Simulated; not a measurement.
Reactions of CH7AlBFGe, SMILES `C[B]([GeH3])[AlH][F]`.

Gas-phase electronic energies from the program, PBE0-D4/def2-TZVP geometries. CBS: MP2 limit from def2 TZ/QZ plus the TZ coupled-cluster correction, frozen cores. This one scheme is used for every species. Functionals use def2-TZVPP. B3LYP here is the variant with VWN-RPA as its local correlation; programs differ in this. For Ge, Se outer-core shells are correlated without core-valence functions, which leaves a few kJ/mol of doubt a bond. Scalar relativity is left out up to krypton. One conformer a species, not always the lowest.

```
                                                                                     reaction  PBE0-D4 (eV)  B3LYP-D4 (eV)  ωB97X-V (eV)  CCSD/CBS(def2) (eV)  CCSD(T)/CBS(def2) (eV)
                `C[B]([GeH3])[AlH][F]` + difluoromethane → `F[CH2][AlH][F]` + `C[B](F)[GeH3]`         -1.91          -2.03         -1.98                -2.02                   -2.01
          `C[B]([GeH3])[AlH][F]` + `OB(F)O[SiH3]` → `C[B](F)[GeH3]` + `O[B](O[SiH3])[AlH][F]`          0.08           0.04          0.04                 0.14                    0.11
                `C[B]([GeH3])[AlH][F]` + `[NH2][GeH3]` → `[GeH3][NH][GeH3]` + `C[BH][AlH][F]`          0.04          -0.04         -0.09                -0.07                   -0.05
                            `C[B]([GeH3])[AlH][F]` + H₂Se → `C[B]([GeH3])[SeH]` + `[F][AlH2]`         -1.22          -1.23         -1.22                -1.26                   -1.29
                                     `C[B]([GeH3])[AlH][F]` + H₂ → `C[B]([AlH2])[GeH3]` + H–F          1.68           1.81          1.77                 1.76                    1.77
                            `C[B]([GeH3])[AlH][F]` + `CCN` → `CC[NH][GeH3]` + `C[BH][AlH][F]`          0.11           0.02         -0.01                 0.02                    0.03
`C[B]([GeH3])[AlH][F]` + `[F][AlH][O][SiH3]` → `C[B]([AlH2])[GeH3]` + `[F][Al]([F])[O][SiH3]`          0.19           0.21          0.22                 0.18                    0.18
                                                `C[B]([GeH3])[AlH][F]` → `FC[BH][GeH2][AlH2]`          2.24           2.28          2.28                 2.38                    2.38
                               `C[B]([GeH3])[AlH][F]` + PH₃ → `[F][AlH][PH2]` + `C[BH][GeH3]`         -0.75          -0.73         -0.75                -0.76                   -0.76
                              `C[B]([GeH3])[AlH][F]` + `BO` → `O[BH][GeH3]` + `C[BH][AlH][F]`          0.13           0.13          0.10                 0.13                    0.14
```

Largest T1 diagnostic: 0.014, for `O[B](O[SiH3])[AlH][F]`.

Wall-clock times of runs on species here (2 to 13 atoms): PBE0-D4/def2-TZVPP single point (25 runs), 0.05 to 6 s each on 2 to 4 threads; B3LYP-D4/def2-TZVPP single point (25 runs), 0.1 to 10 s each on 2 to 4 threads; wB97X-V/def2-TZVPP single point (25 runs), 0.15 to 18 s each on 2 to 4 threads; PBE0-D4/def2-TZVP relaxation (25 runs), 0.15 to 95 s each on 2 to 4 threads, plus one NVIDIA H100 GPU for one of the runs; CCSD(T)/def2-TZVPP single point (25 runs), 0.1 s to 7 min each on 2 to 4 threads, plus one NVIDIA H100 GPU for 2 of the runs; PBE0-D4/def2-TZVP vibrational analysis (22 runs), 0.15 s to 4.2 min each on 2 to 4 threads, plus one NVIDIA H100 GPU for one of the runs. They ran on various AMD EPYC, Arm Neoverse and Intel Xeon processors (where recorded). Some hosts and some GPUs were shared, and the program was a development build.
